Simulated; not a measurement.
The fermium ion Fm3+, configuration [Rn] 5f(5/2: 6, 7/2: 5).

Calculated with a radial shooting solver on a logarithmic mesh with Libxc functionals: Dirac Kohn-Sham, BLYP, spin-unpolarised, spherical densities, finite nucleus; Fermi nuclear charge, rms radius 5.89 fm (estimated from 0.836 A^(1/3) + 0.57 fm).

Energy parts (hartree):
part                       energy
total                 -34881.0045
kinetic                44893.4508
electron-nucleus      -91963.3927
Hartree                12750.3346
exchange-correlation    -561.3972

Orbitals (lengths in bohr, moments of r in powers of bohr; r(90%) holds 90 % of the orbital's charge):
[
 {"orbital": "1s1/2", "occ.": "2", "eigenvalue (hartree)": "-5224.937", "r(90%)": "0.0225", "<r^4>": "1.242e-07", "<r^2>": "0.0002052", "<r>": "0.01201"},
 {"orbital": "2s1/2", "occ.": "2", "eigenvalue (hartree)": "-1009.077", "r(90%)": "0.0789", "<r^4>": "0.00001608", "<r^2>": "0.002977", "<r>": "0.04948"},
 {"orbital": "2p1/2", "occ.": "2", "eigenvalue (hartree)": "-977.5150", "r(90%)": "0.0677", "<r^4>": "8.902e-06", "<r^2>": "0.002004", "<r>": "0.03950"},
 {"orbital": "2p3/2", "occ.": "4", "eigenvalue (hartree)": "-762.6255", "r(90%)": "0.0828", "<r^4>": "0.00001967", "<r^2>": "0.003159", "<r>": "0.05089"},
 {"orbital": "3s1/2", "occ.": "2", "eigenvalue (hartree)": "-262.0829", "r(90%)": "0.192", "<r^4>": "0.0005711", "<r^2>": "0.01934", "<r>": "0.1294"},
 {"orbital": "3p1/2", "occ.": "2", "eigenvalue (hartree)": "-247.2839", "r(90%)": "0.184", "<r^4>": "0.0004748", "<r^2>": "0.01718", "<r>": "0.1208"},
 {"orbital": "3p3/2", "occ.": "4", "eigenvalue (hartree)": "-196.7010", "r(90%)": "0.212", "<r^4>": "0.0008435", "<r^2>": "0.02321", "<r>": "0.1412"},
 {"orbital": "3d3/2", "occ.": "4", "eigenvalue (hartree)": "-173.3474", "r(90%)": "0.188", "<r^4>": "0.0005219", "<r^2>": "0.01722", "<r>": "0.1211"},
 {"orbital": "3d5/2", "occ.": "6", "eigenvalue (hartree)": "-163.6271", "r(90%)": "0.196", "<r^4>": "0.0006112", "<r^2>": "0.01880", "<r>": "0.1270"},
 {"orbital": "4s1/2", "occ.": "2", "eigenvalue (hartree)": "-70.64201", "r(90%)": "0.400", "<r^4>": "0.01113", "<r^2>": "0.08818", "<r>": "0.2792"},
 {"orbital": "4p1/2", "occ.": "2", "eigenvalue (hartree)": "-63.72589", "r(90%)": "0.400", "<r^4>": "0.01105", "<r^2>": "0.08689", "<r>": "0.2760"},
 {"orbital": "4p3/2", "occ.": "4", "eigenvalue (hartree)": "-49.99433", "r(90%)": "0.454", "<r^4>": "0.01838", "<r^2>": "0.1126", "<r>": "0.3148"},
 {"orbital": "4d3/2", "occ.": "4", "eigenvalue (hartree)": "-39.05611", "r(90%)": "0.456", "<r^4>": "0.01837", "<r^2>": "0.1096", "<r>": "0.3084"},
 {"orbital": "4d5/2", "occ.": "6", "eigenvalue (hartree)": "-36.61822", "r(90%)": "0.471", "<r^4>": "0.02099", "<r^2>": "0.1174", "<r>": "0.3195"},
 {"orbital": "4f5/2", "occ.": "6", "eigenvalue (hartree)": "-22.20266", "r(90%)": "0.464", "<r^4>": "0.01954", "<r^2>": "0.1062", "<r>": "0.3022"},
 {"orbital": "4f7/2", "occ.": "8", "eigenvalue (hartree)": "-21.52555", "r(90%)": "0.471", "<r^4>": "0.02081", "<r^2>": "0.1098", "<r>": "0.3075"},
 {"orbital": "5s1/2", "occ.": "2", "eigenvalue (hartree)": "-17.04886", "r(90%)": "0.800", "<r^4>": "0.1811", "<r^2>": "0.3601", "<r>": "0.5674"},
 {"orbital": "5p1/2", "occ.": "2", "eigenvalue (hartree)": "-14.18322", "r(90%)": "0.830", "<r^4>": "0.2086", "<r^2>": "0.3833", "<r>": "0.5840"},
 {"orbital": "5p3/2", "occ.": "4", "eigenvalue (hartree)": "-10.62093", "r(90%)": "0.945", "<r^4>": "0.3517", "<r^2>": "0.4971", "<r>": "0.6654"},
 {"orbital": "5d3/2", "occ.": "4", "eigenvalue (hartree)": "-6.41933", "r(90%)": "1.05", "<r^4>": "0.5402", "<r^2>": "0.6002", "<r>": "0.7269"},
 {"orbital": "5d5/2", "occ.": "6", "eigenvalue (hartree)": "-5.89154", "r(90%)": "1.10", "<r^4>": "0.6292", "<r^2>": "0.6469", "<r>": "0.7547"},
 {"orbital": "5f5/2", "occ.": "6", "eigenvalue (hartree)": "-1.29861", "r(90%)": "1.67", "<r^4>": "3.621", "<r^2>": "1.337", "<r>": "1.051"},
 {"orbital": "5f7/2", "occ.": "5", "eigenvalue (hartree)": "-1.22220", "r(90%)": "1.73", "<r^4>": "4.181", "<r^2>": "1.426", "<r>": "1.083"},
 {"orbital": "6s1/2", "occ.": "2", "eigenvalue (hartree)": "-3.25064", "r(90%)": "1.77", "<r^4>": "4.268", "<r^2>": "1.725", "<r>": "1.242"},
 {"orbital": "6p1/2", "occ.": "2", "eigenvalue (hartree)": "-2.38355", "r(90%)": "1.98", "<r^4>": "6.651", "<r^2>": "2.120", "<r>": "1.374"},
 {"orbital": "6p3/2", "occ.": "4", "eigenvalue (hartree)": "-1.80895", "r(90%)": "2.35", "<r^4>": "13.11", "<r^2>": "2.968", "<r>": "1.625"}
]

The highest occupied level is 5f7/2 at -33.258 eV. The density falls to 0.001 e/bohr^3 at r = 3.34 bohr.

Timing: the calculation behind this took 0.26 s of wall time on one thread (processor not recorded).
